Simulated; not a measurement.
Series Ta(NSiMe3)X3: PBE0-D4/def2-SVP single points on relaxed structures, gas phase. Core potentials for Ta, no spin–orbit coupling. Binding counts from free atoms in the multiplicity of their measured ground term, without zero-point energy. Singlets are spin-restricted. The structures are stationary points that may keep the symmetry of their start.

```tsv
species	atoms	state	geometry	HOMO (eV)	LUMO (eV)	gap (eV)	binding per atom (eV)	lowest of the spins relaxed	point group (within 0.1 Å)
Ta(NSiMe3)(OH)3 (C3H12NO3SiTa)	21	singlet	PBE0-D4/def2-SVP	-7.31	0.12	7.42	4.26	–	C3
Ta(NSiMe3)(CH2SiH3)3 (C6H24NSi4Ta)	36	singlet	r2SCAN-D4/def2-SVP	-7.27	-1.20	6.06	3.81	singlet, of singlet/triplet	C3
```

Q: Estimate the rows for Ta(NSiMe3)Cl3 (C3H9Cl3NSiTa) (singlet, PBE0-D4/def2-SVP geometry).

A: 
```csv
species,atoms,state,geometry,HOMO (eV),LUMO (eV),gap (eV),binding per atom (eV),lowest of the spins relaxed,point group (within 0.1 Å)
Ta(NSiMe3)Cl3 (C3H9Cl3NSiTa),18,singlet,PBE0-D4/def2-SVP,-8.07,-2.10,5.98,4.15,–,C3
```

The gap (eV) runs from 5.98 (Ta(NSiMe3)Cl3) to 7.42 (Ta(NSiMe3)(OH)3).

Run times: 11 of the runs behind this (inputs of 18 to 36 atoms) needed 3.8 s to 6.2 min of wall time each (median 24 s), on 4 threads of Arm Neoverse V1 or Intel Xeon 6975P-C. The hosts were shared, so the times are rough. The program was a development build.
